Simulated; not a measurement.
Task: Excited configurations of neutral astatine: one electron is placed in a higher orbital outside [Hg] 6p4. The ground configuration is [Hg] 6p5. Calculated with a radial shooting solver on a logarithmic mesh with Libxc functionals: scalar-relativistic Kohn-Sham, LDA (Slater exchange, Perdew-Wang correlation), spin-polarised, spherical densities, point nucleus; open shells are filled with parallel spins first (spin-orbit coupling, left out, can overturn this in heavy ions). Excitation = E - E(ground); binding = E(ion) - E, where the ion is the core of charge +1; n* = 1/sqrt(2 binding) in atomic units, and the quantum defect is n - n*.

outer orbital  excitation (eV)  binding (eV)     n*  quantum defect  eigenvalue (eV)  <r> (bohr)
5f                       9.316         0.942  3.800           1.200           -0.461       16.77
6d                       8.007         2.251  2.458           3.542           -0.756       6.656
6f                       9.607         0.651  4.572           1.428           -0.382       28.42
7s                       6.209         4.049  1.833           5.167           -2.361       5.658
7p                       7.820         2.438  2.362           4.638           -1.357       8.114
7f                       9.786         0.472  5.370           1.630           -0.298       42.60

Estimate the row for 7d.

Result: excitation (eV) 8.982; binding (eV) 1.276; n* 3.265; quantum defect 3.735; eigenvalue (eV) -0.710; <r> (bohr) 14.59. The Delta-SCF ionisation energy is 10.258 eV (NIST Atomic Spectra Database: 9.318 eV, measured). Self-interaction in the functional shifts the binding energies and quantum defects, so they are the method's values and not measured ones. Open shells are spherical and high-spin; term and fine-structure splittings are not resolved. Spin-orbit splitting is averaged out at the scalar-relativistic level.

Timing: 9 timed runs behind this took 0.31 to 0.42 s of wall time each (median 0.35 s), on one thread (processor not recorded).
